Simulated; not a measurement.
Reactions of `N=CB(O)Cl`.

Calculated with an electronic-structure code (gas phase, PBE0-D4/def2-TZVP geometries, no zero-point term in ΔE). CCSD(T)/CBS is the MP2 limit (def2-TZVPP, def2-QZVPP) plus CCSD(T) − MP2 in def2-TZVPP, frozen cores. This one scheme is used for every species. Functionals use def2-TZVPP. B3LYP here is the variant with VWN-RPA as its local correlation; programs differ in this. For Se outer-core shells are correlated without core-valence functions, which leaves a few kJ/mol of doubt a bond. Scalar relativity is left out up to krypton. One conformer a species, not always the lowest.

```
                                                   reaction  CCSD(T)/CBS(def2) (kJ/mol)
          `N=CB(O)Cl` + `N[SiH3]` → `N[SiH2]B(O)Cl` + `C=N`                          31
                    `N=CB(O)Cl` + `OCS` → `N=CSCO` + `OBCl`                           ?
             `N=CB(O)Cl` + `CC[SeH]` → `CC[Se]C=N` + `OBCl`                          19
`N=CB(O)Cl` + `O=C/C=C\O` → `O[B-]1(Cl)OC=CC=[O+]1` + `C=N`                        -110
                          `N=CB(O)Cl` + H₂ → `OBCl` + `C=N`                         -12
```

Fill in the missing values. (An estimate is asked.)

Computed: `N=CB(O)Cl` + `OCS` → `N=CSCO` + `OBCl`: +2.6 kJ/mol.

Largest T1 diagnostic: 0.018, for `O=C/C=C\O`.

Wall times of runs on species here (2 to 12 atoms): PBE0-D4/def2-TZVPP single point (12 runs), 0.05 to 4.7 s each; PBE0-D4/def2-TZVP vibrational analysis (10 runs), 0.15 s to 2.8 min each. They ran on 2 to 8 threads of various AMD EPYC, Arm Neoverse and Intel Xeon processors (where recorded). Some hosts were shared with other jobs. The program was a development build.
